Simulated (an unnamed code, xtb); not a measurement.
## CClFTe−: where a starting geometry ends

The starting geometry of this gas-phase doublet has its atoms placed at random.

```tsv
atom	x (Å)	y (Å)	z (Å)
C	0.8379	-0.2660	-1.3636
Cl	0.6155	1.1276	0.5968
F	-0.8275	-1.0311	-1.2623
Te	0.3799	-1.3403	1.1004
```

Q: Guess where an optimisation with r2SCAN-D4/def2-SVPD ends from this start.

A: It ends as `F[C](Cl)[Te-]`. Contacts that open: Cl2–Te4 (2.53 → 3.42 Å). Contacts that close: C1–Cl2 (2.42 → 1.82 Å), C1–F3 (1.84 → 1.37 Å), C1–Te4 (2.73 → 2.09 Å).

The energy falls by 4.47 eV over 13 steps:

| step | E − E(last) (eV) |
| --- | --- |
| 1 | 4.467 |
| 2 | 3.173 |
| 4 | 1.412 |
| 5 | 1.266 |
| 6 | 1.089 |
| 8 | 0.451 |
| 9 | 0.130 |
| 10 | 0.020 |
| 12 | 0.000 |
| 13 | 0.000 |

Final geometry (Å):

```json
{"atom": "C", "x (Å)": "0.4310", "y (Å)": "-0.4104", "z (Å)": "-0.4738"}
{"atom": "Cl", "x (Å)": "0.4677", "y (Å)": "1.3574", "z (Å)": "-0.0322"}
{"atom": "F", "x (Å)": "-0.5748", "y (Å)": "-0.5514", "z (Å)": "-1.3908"}
{"atom": "Te", "x (Å)": "0.6819", "y (Å)": "-1.9054", "z (Å)": "0.9681"}
```

From the same start GFN2-xTB ends elsewhere, differing in C1–Cl2 (3.69 against 1.82 Å here), Cl2–Te4 (2.71 against 3.42 Å here).

From so rough a start the end depends on the optimiser's path, so another program may land elsewhere. The end wasn't checked by frequencies. Open shells are spin-unrestricted. Atoms past krypton carry core potentials, without spin–orbit terms. Run with the unnamed code, 120 s on 2 threads of Arm Neoverse V2, on a shared host.
